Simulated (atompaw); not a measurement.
# Plane-wave convergence, PAW (atompaw) potential for Hf

- Element: Hf (Z = 72)
- Generator: atompaw 4.2.0.5
- Type: PAW
- Functional: PBE
- Relativity: scalar-relativistic
- Frozen core: [Xe] 4f14
- Valence charge: 4
- Reference configuration: 5d2 6s2 6p0
- Partial waves: 6s (bound): rc 3.00 bohr; 6s channel at 3.15 Ry: rc 3.00 bohr; 6p (bound, empty): rc 3.00 bohr; 6p channel at 4.5 Ry: rc 3.00 bohr; 5d (bound): rc 2.20 bohr; 5d channel at 3.15 Ry: rc 3.00 bohr
- Local potential: bessel scheme, radius 2.85 bohr
- Core correction: smooth core density matched at 2.15 bohr
- Augmentation charge: sinc compensation charge, radius 2.35 bohr; PAW radius 3.00 bohr; waves and projectors: custom rrkj gramschmidtortho

The pseudo-atom Hamiltonian at the reference potential is diagonalised in spherical Bessel functions j_l(qr) that vanish at 20 bohr, with q² up to the cutoff. All-electron valence levels (Ry): 6s -0.3755, 6p -0.1026, 5d -0.1976.

Problem. How do the lowest levels (Ry) of each channel move with the cutoff, and are there ghosts?

Solution.

```tsv
cutoff (Ry)	s #1	p #1	p #2	d #1	f #1	Σ f·Δε (mRy)
8	-0.3754	-0.1026	0.0454	0.0251	0.1026	445.5
10	-0.3755	-0.1026	0.0454	-0.0812	0.1026	233.0
12	-0.3755	-0.1026	0.0454	-0.1559	0.1026	83.5
15	-0.3755	-0.1026	0.0454	-0.1846	0.1026	26.1
18	-0.3755	-0.1026	0.0454	-0.1962	0.1026	3.0
21	-0.3755	-0.1026	0.0454	-0.1973	0.1026	0.7
25	-0.3755	-0.1026	0.0454	-0.1974	0.1026	0.5
30	-0.3755	-0.1026	0.0454	-0.1975	0.1026	0.3
400	-0.3755	-0.1026	0.0454	-0.1976	0.1026	0.0
```

Result: no extra level below or beside the all-electron valence levels (s, p, d, f tested); 10 mRy is reached at 18 Ry and 1 mRy at 21 Ry.

The atompaw run behind this took 16 s (wall time) on one thread (processor not recorded).
